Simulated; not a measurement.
Values are calculated unless marked as measured or tabulated.
Sc I, configuration [Ar] 3d1 4s2.

Level of theory: Dirac Kohn-Sham, exchange-only LDA, spin-unpolarised, spherical densities, point nucleus; open shells fill j = l - 1/2 first (a radial shooting solver on a logarithmic mesh with Libxc functionals).

Energy parts (hartree):
| part | energy |
|---|---|
| total | -760.65369 |
| kinetic | 768.04417 |
| electron-nucleus | -1812.48808 |
| Hartree | 319.18368 |
| exchange | -35.39346 |

Orbitals (lengths in bohr, moments of r in powers of bohr):
orbital  occ.  eigenvalue (hartree)   <1/r>     <r^2>      <r>      <r^4>  small-component weight
1s1/2       2             -161.0429   20.72  0.007206  0.07320  0.0001336                5.62e-03
2s1/2       2             -17.31619   4.293    0.1406   0.3445    0.03496                9.59e-04
2p1/2       2             -14.30704   4.229    0.1162   0.3065    0.02807                9.41e-04
2p3/2       4             -14.13707   4.180    0.1181   0.3091    0.02890                9.32e-04
3s1/2       2              -1.96311   1.307     1.344    1.078      2.954                1.94e-04
3p1/2       2              -1.19961   1.180     1.611    1.168      4.628                1.65e-04
3p3/2       4              -1.18070   1.170     1.635    1.176      4.763                1.63e-04
3d3/2       1              -0.08559  0.7490     5.142    1.918      85.14                7.50e-05
3d5/2       0              -0.08450  0.7464     5.187    1.926      86.77                7.46e-05
4s1/2       2              -0.12672  0.3456     16.57    3.781      466.9                1.97e-05

The highest occupied level is 3d3/2 at -2.329 eV. The density falls to 0.001 e/bohr^3 at r = 4.99 bohr. Summed over all electrons, <r^2> = 51.72 bohr^2, which gives a Langevin (diamagnetic) susceptibility term of -41 x 10^-6 cm^3/mol.

Timing: the calculation behind this took 0.08 s (wall time) on one thread of Arm Neoverse V2. The host was shared with other jobs, which can slow a run.
